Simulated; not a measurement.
A set of 12 reactions (group exchange), with CCSD(T)/CBS values in kJ/mol:

```
                                                               reaction      ΔE
`COB(N)O[SiH3]` + `C=C(Cl)O[SiH3]` → `NB(O[SiH3])O[SiH3]` + `C=C(Cl)OC`   -12.0
                 `C[BH][AlH][F]` + `O[SiH3]` → `O[SiH2][AlH][F]` + `BC`   -22.0
                  `CCCCCC1CCCC1` + `C#CCCC` → `C#CCCCCCCC` + `CC1CCCC1`    -1.8
         `C=CCSCC` + `[OH][AlH][OH]` → `C[CH2][Al]([OH])[OH]` + `C=CCS`   -19.8
             `CB[NH][AlH][CH3]` + `CCCF` → `C[CH2][AlH][CH3]` + `CBNCF`   110.3
                              `BB(C)C` + `O=COCI` → `BB(C)I` + `CCOC=O`  -110.6
                    `O[SiH2]BO[SiH3]` + `CC` → `O[SiH3]` + `CCBO[SiH3]`   -32.1
                          `N#CCC#N` + `[InH3]` → `N#[C][InH2]` + `CC#N`  -105.5
  `C=CC[SiH](F)Cl` + `[SiH3][SiH3]` → `F[SiH](Cl)[SiH2][SiH3]` + `C=CC`    10.3
                  `BC1[SiH2][SiH2]1` + `BC` → `CBC1[SiH2][SiH2]1` + BH₃     4.3
              `CO[Si](O)([SiH3])Cl` + `C=C` → `C=C[Si](O)(Cl)OC` + SiH₄   -18.8
       `F[SiH2]O[SiH3]` + `[AlH2][Cl]` → `F[SiH2][AlH][Cl]` + `O[SiH3]`   141.4
```

Calculated with an electronic-structure code (gas phase, PBE0-D4/def2-TZVP geometries, no zero-point term in ΔE). CBS: MP2 limit from def2 TZ/QZ plus the TZ coupled-cluster correction, frozen cores. This one scheme is used for every species. Functionals use def2-TZVPP. B3LYP here is the variant with VWN-RPA as its local correlation; programs differ in this. Elements past krypton have def2 core potentials. For I, In outer-core shells are correlated without core-valence functions, which leaves a few kJ/mol of doubt a bond. Each species was taken in one conformer, which may not be the lowest. Close contacts that the SMILES don't draw, and that count in the energies: I···B 2.66 Å in `BB(C)I`.

(1) Give the mean, mean absolute and largest difference (level minus CCSD(T)/CBS, kJ/mol) for: r2SCAN-D4, PBE0-D4, B3LYP-D4, ωB97X-V, ωB97M-V, r2SCAN, B3LYP, HF/def2-TZVPP, SCS-MP2/def2-TZVPP, CCSD/def2-TZVPP, HF/def2-QZVPP, MP2/def2-QZVPP, SCS-MP2/def2-QZVPP, MP2/CBS(def2). (An estimate is asked.)

The largest T1 diagnostic in the set is 0.015, for `N#[C][InH2]` (customary mark 0.02).

CCSD(T)/CBS is a level of theory with its own doubt, and the functionals carry their triple-zeta basis error, so these figures describe this set and don't rank the functionals.

## Answers

(1) The program gave:
| level | mean | mean absolute | largest |
| --- | --- | --- | --- |
| r2SCAN-D4 | -0.8 | 3.6 | 7.4 |
| PBE0-D4 | -1.5 | 6.5 | -18.9 |
| B3LYP-D4 | 0.8 | 3.3 | 8.8 |
| ωB97X-V | 0.5 | 2.3 | 6.3 |
| ωB97M-V | 0.5 | 3.0 | 4.9 |
| r2SCAN | -0.9 | 4.0 | 6.9 |
| B3LYP | 0.1 | 5.1 | -9.1 |
| HF/def2-TZVPP | 1.1 | 6.5 | 23.5 |
| SCS-MP2/def2-TZVPP | 1.0 | 3.5 | 11.0 |
| CCSD/def2-TZVPP | 0.2 | 2.0 | -4.7 |
| HF/def2-QZVPP | 1.4 | 6.8 | 26.1 |
| MP2/def2-QZVPP | 0.3 | 3.8 | 9.6 |
| SCS-MP2/def2-QZVPP | 1.1 | 3.4 | 11.6 |
| MP2/CBS(def2) | 0.3 | 3.5 | 8.5 |

Wall times of runs on species here (4 to 30 atoms): PBE0-D4/def2-TZVPP single point (45 runs), 0.45 to 9 s each on 2 to 5 threads, plus one NVIDIA H100 GPU for 9 of the runs; r2SCAN-D4/def2-TZVPP single point (45 runs), 0.75 to 9.5 s each on 2 to 5 threads, plus one NVIDIA H100 GPU for 9 of the runs; wB97X-V/def2-TZVPP single point (45 runs), 1.1 to 13 s each on 2 to 5 threads, plus one NVIDIA H100 GPU for 9 of the runs; CCSD(T)/def2-QZVPP single point (9 runs), 4.3 s to 4.8 min each on 2 to 4 threads, plus one NVIDIA H100 GPU for 2 of the runs; PBE0-D4/def2-TZVP relaxation (45 runs), 1.8 to 74 s each on 2 to 5 threads, plus one NVIDIA H100 GPU for 9 of the runs; PBE0-D4/def2-TZVP vibrational analysis (31 runs), 2.9 s to 4 min each on 2 to 4 threads, plus one NVIDIA H100 GPU for one of the runs. They ran on various AMD EPYC, Arm Neoverse and Intel Xeon processors (where recorded). Some hosts and some GPUs were shared, and the program was a development build.
